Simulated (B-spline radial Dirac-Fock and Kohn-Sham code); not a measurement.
## Dipole and non-dipole photoemission parameters of Ra 3p3/2

System: atomic radium, 1s2 2s2 2p6 3s2 3p6 3d10 4s2 4p6 4d10 4f14 5s2 5p6 5d10 6s2 6p6 7s2; threshold 3792.0 eV (tabulated edge). Calculated with a B-spline atomic structure program, using Dirac-Hartree-Slater photoionisation with a Latter tail; cross sections with all multipoles, angular parameters from the dipole term and its interference with E2.

The run's input, task.json:

```json
{"items": [{
  "Z": 88,
  "q": 0,
  "cfg": [[1, 0, 2], [2, 0, 2], [2, 1, 6], [3, 0, 2], [3, 1, 6], [3, 2, 10], [4, 0, 2], [4, 1, 6], [4, 2, 10], [4, 3, 14], [5, 0, 2], [5, 1, 6], [5, 2, 10], [6, 0, 2], [6, 1, 6], [7, 0, 2]],
  "A": 226,
  "rrms": 5.7211,
  "do": "xps",
  "hv": [54.9, 88.0, 100, 107.0, 134.0, 141.0, 200, 300, 370.0, 400, 561.0, 714.0, 744.0, 800, 954.0, 1290.0, 1830.0, 1900.0, 2000, 2070.0, 2120.0, 2340.0, 2880.0, 3990.0, 5414.7, 8220.0, 10700.0, 11600.0, 12000, 12400.0],
  "edges": {"K": 103922.0, "L1": 19237.0, "L2": 18484.0, "L3": 15444.0, "M1": 4822.0, "M2": 4490.0, "M3": 3792.0, "M4": 3248.0, "M5": 3105.0, "N1": 1208.0, "N2": 1058.0, "N3": 879.0, "N4": 636.0, "N5": 603.0, "N6": 299.0, "N7": 299.0, "O1": 254.0, "O2": 200.0, "O3": 153.0, "O4": 68.0, "O5": 68.0}
}]}
```

Launch: `python xray2_run.py task.json out`

For linearly polarised light dσ/dΩ = σ/(4π) [1 + β P₂(cos θ) + (δ + γ cos²θ) sin θ cos φ], with θ from the polarisation vector and φ the angle between the beam and the projection of the electron momentum on the plane normal to the polarisation.

| hν (eV) | σ (kb) | β | γ | δ |
| --- | --- | --- | --- | --- |
| 3990 | 76.6 | 0.632 | 0.215 | 0.206 |
| 5414.7 | 45.0 | 1.418 | 0.086 | 0.020 |
| 8220 | 19.5 | 1.654 | -0.036 | 0.022 |
| 10700 | ? | ? | ? | ? |
| 11600 | 9.08 | 1.713 | 0.318 | 0.035 |
| 12000 | 8.39 | 1.716 | 0.369 | 0.036 |
| 12400 | 7.77 | 1.718 | 0.421 | 0.037 |

Q: Give the values at 10700 eV.

A: σ = 10.9 kb, β = 1.706, γ = 0.208, δ = 0.032.
